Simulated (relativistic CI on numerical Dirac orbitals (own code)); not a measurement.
# Energy levels of Th89+

These numbers are calculated, not measured: Dirac equation for one electron, model QED (radiative potential, 1s self-energy scaled to tabulated hydrogen-like ionisation energies) (own radial code, finite nucleus).

Configurations in the expansion: 1s, 2s, 2p, 3s, 3p, 3d, 4s, 4p, 4d, 4f, 5s, 5p, 5d, 5f, 5g, 6s, 6p, 6d. Levels of other configurations are missing.

The lowest level is 1s ²S1/2, with 100 % of that term; Hund's rules for 1s give ²S with J = 1/2, in agreement.

| No. | Configuration | Term | J | E (eV) | % | Landé g | Lifetime (s) |
| --- | --- | --- | --- | --- | --- | --- | --- |
| 1 | 1s | ²S | 1/2 | 0 | 100 | 1.676 |  |
| 2 | 2p | ²P° | 1/2 | 92819 | 100 | 0.581 | 2.32e-17 |
| 3 | 2s | ²S | 1/2 | 92883 | 100 | 1.918 |  |
| 4 | 2p | ²P° | 3/2 | 96923 | 100 | 1.275 | 2.74e-17 |
| 5 | 3p | ²P° | 1/2 | 111316 | 100 | 0.630 | 8.48e-17 |
| 6 | 3s | ²S | 1/2 | 111335 | 100 | 1.966 | 1.02e-15 |
| 7 | 3d | ²D | 3/2 | 112538 | 100 | 0.773 | 1.91e-16 |
| 8 | 3p | ²P° | 3/2 | 112540 | 100 | 1.308 | 8.63e-17 |
| 9 | 3d | ²D | 5/2 | 112855 | 100 | 1.176 | 2.26e-16 |
| 10 | 4p | ²P° | 1/2 | 117607 | 100 | 0.646 | 2.07e-16 |
| 11 | 4s | ²S | 1/2 | 117615 | 100 | 1.982 | 1.60e-15 |
| 12 | 4d | ²D | 3/2 | 118116 | 100 | 0.785 | 4.31e-16 |
| 13 | 4p | ²P° | 3/2 | 118117 | 100 | 1.319 | 1.99e-16 |
| 14 | 4f | ²F° | 5/2 | 118251 | 100 | 0.843 | 1.02e-15 |
| 15 | 4d | ²D | 5/2 | 118251 | 100 | 1.186 | 5.15e-16 |
| 16 | 4f | ²F° | 7/2 | 118315 | 100 | 1.129 | 1.07e-15 |
| 17 | 5p | ²P° | 1/2 | 120444 | 100 | 0.653 | 4.10e-16 |
| 18 | 5s | ²S | 1/2 | 120448 | 100 | 1.990 | 2.62e-15 |
| 19 | 5d | ²D | 3/2 | 120701 | 100 | 0.790 | 8.19e-16 |
| 20 | 5p | ²P° | 3/2 | 120702 | 100 | 1.325 | 3.83e-16 |
| 21 | 5f | ²F° | 5/2 | 120770 | 100 | 0.848 | 1.93e-15 |
| 22 | 5d | ²D | 5/2 | 120771 | 100 | 1.191 | 9.81e-16 |
| 23 | 5g | ²G | 7/2 | 120803 | 100 | 0.880 | 3.43e-15 |
| 24 | 5f | ²F° | 7/2 | 120803 | 100 | 1.134 | 2.04e-15 |
| 25 | 5g | ²G | 9/2 | 120823 | 100 | 1.103 | 3.51e-15 |
| 26 | 6p | ²P° | 1/2 | 121954 | 100 | 0.657 | 7.15e-16 |
| 27 | 6s | ²S | 1/2 | 121957 | 100 | 1.994 | 4.14e-15 |
| 28 | 6d | ²D | 3/2 | 122102 | 100 | 0.793 | 1.39e-15 |
| 29 | 6p | ²P° | 3/2 | 122102 | 100 | 1.328 | 6.57e-16 |
| 30 | 6d | ²D | 5/2 | 122142 | 100 | 1.194 | 1.67e-15 |

Energies count from the lowest computed level; ° marks odd parity; lifetimes are radiative, by E1, M1, E2, M2 decay to levels of this space only; some are left blank where a channel outside the calculation adds to the decay or the decay crosses a small, uncertain gap.

A run of the calculation behind this needed 2 s of wall time on one thread (processor not recorded).
